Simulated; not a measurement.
Computed with an electronic-structure code on PBE0-D4/def2-TZVP structures; ΔE is electronic, products minus reactants. CBS: MP2 limit from def2 TZ/QZ plus the TZ coupled-cluster correction, frozen cores. Functionals use def2-TZVPP. B3LYP here is the variant with VWN-RPA as its local correlation; programs differ in this. def2 core potentials past Kr. For W outer-core shells are correlated without core-valence functions, which leaves a few kJ/mol of doubt a bond. One conformer a species, not always the lowest.

Reaction (redistribution): `[CH3][W](=[O])(=[O])[F]` + `CBOCN` → `[NH2][W](=[O])(=[O])[F]` + `CBOCC`

`[CH3][W](=[O])(=[O])[F]`:

Cartesian coordinates in Å:
```
C 0.768 0.786 0.059
W -0.691 -0.720 -0.058
O -1.125 -1.027 1.554
O -2.008 0.015 -0.839
F -0.030 -2.211 -0.952
H 1.638 0.409 0.605
H 0.382 1.664 0.582
H 1.066 1.084 -0.951
```

`CBOCN`:

Z-matrix (Å, degrees):
```
C
B 1 1.560
H 1 1.096 2 109.6
H 1 1.092 2 113.4 3 -121.5
H 1 1.095 2 110.6 3 115.8
O 2 1.351 1 119.7 3 120.5
H 2 1.207 1 121.9 3 -60.5
C 6 1.416 2 120.7 1 -175.7
N 8 1.434 6 110.1 2 90.0
H 8 1.094 6 109.9 2 -29.3
H 8 1.097 6 105.2 2 -146.4
H 9 1.009 8 111.8 6 -154.6
H 9 1.011 8 112.5 6 82.2
```

`[NH2][W](=[O])(=[O])[F]`:

Cartesian coordinates in Å:
```
N 0.325 -0.604 0.970
W -0.180 0.402 -0.596
O 0.138 -0.568 -1.960
O -1.846 0.735 -0.483
F 0.780 1.996 -0.712
H 0.984 -1.369 0.949
H -0.201 -0.591 1.831
```

`CBOCC`:

```xyz
14

C    -1.304   -2.159   -0.302
B    -0.573   -0.828   -0.663
O    -0.465    0.147    0.260
C     0.202    1.370   -0.003
C     1.447    1.482    0.842
H    -0.632   -3.012   -0.449
H    -2.142   -2.328   -0.987
H    -1.680   -2.182    0.723
H    -0.094   -0.639   -1.757
H     0.445    1.435   -1.070
H    -0.497    2.177    0.236
H     1.928    2.449    0.681
H     1.202    1.391    1.902
H     2.161    0.696    0.586
```

| level | ΔE (kJ/mol) |
| --- | --- |
| ωB97X-V | -107.3 |
| B3LYP | -109.1 |

Task: What does CCSD(T)/CBS give? (An estimate is asked.)

Result: the program gave: -106.4 kJ/mol. The listed levels differ from it by -0.9, -2.7 kJ/mol.

Largest T1 diagnostic among the species: 0.023, so the coupled-cluster value is less sure than usual.

CCSD(T)/CBS has its own doubt, a few kJ/mol and more with outer-core shells, so smaller differences from it don't rank the levels.

Wall-clock times of runs on species here (7 to 14 atoms): PBE0-D4/def2-TZVPP single point (4 runs), 1.4 to 4.7 s each; wB97X-V/def2-TZVPP single point (4 runs), 3.9 to 13 s each; PBE0-D4/def2-TZVP relaxation (4 runs), 13 to 88 s each; PBE0-D4/def2-TZVP vibrational analysis (3 runs), 59 s to 5 min each; CCSD(T)/def2-TZVPP single point (4 runs), 81 s to 6.3 min each. They ran on 4 threads of Arm Neoverse V2 or Intel Xeon Platinum 8488C (where recorded). Some hosts were shared with other jobs. The program was a development build.
